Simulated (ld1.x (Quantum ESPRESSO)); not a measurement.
# Building the TM potential for Ac (PBEsol, scalar-relativistic).

Ac, norm-conserving Troullier–Martins (Kleinman–Bylander form), made with ld1.x (Quantum ESPRESSO) 7.5 (PBEsol, scalar-relativistic). Core [Xe] 4f14 5d10, reference 5f0 6s2 6p6 6d1 7s1.5 7p0.5. Waves: 6s (bound): rc 1.75 bohr; 6p (bound): rc 2.30 bohr; 5f (bound, empty): rc 1.30 bohr; 6d (bound): rc 2.65 bohr. Local part: the d channel. Core correction: none.

Occupied shells without a wave of their own: 7p, 7s. They enter only through the test configuration that unscreens the potential.

(1) Estimate the cutoffs (Ry, on a coarse ladder) from which the occupation-weighted sum of valence levels, in a spherical-Bessel basis at the reference potential, stays within 10 and 1 mRy of its value at 400 Ry.

(2) Does the potential have ghost states?

(3) Which valence shell sets the plane-wave cutoff?

(4) Tests: 5f0 6s2 6p6 6d1 7s2 7p0; 5f0 6s2 6p6 6d1 7s1 7p0; 5f0 6s2 6p6 6d1 7s0 7p0; 5f1 6s2 6p6 6d0 7s1 7p0; 5f0 6s2 6p6 6d2 7s1 7p0; 5f0 6s2 6p6 6d0 7s0 7p0; 5f0 6s2 6p6 6d0 7s2 7p1. Which has the largest error in its energy relative to the reference configuration, and how large is it?

## Answers

(1) 40 Ry and 80 Ry. The cutoffs count occupied waves only; the empty 5f level needs 90 Ry at the loose tolerance.

(2) No extra level below or beside the all-electron valence levels (s, p, f, d tested).

(3) 6s: its level needs 70 Ry to come within 1 mRy, against 35 Ry for 6p.

(4) 5f0 6s2 6p6 6d0 7s0 7p0, with -953 meV (all-electron minus pseudo) on +33.16 eV.

Run time: the calculation behind this took 3.9 s (wall time) on one thread (processor not recorded).
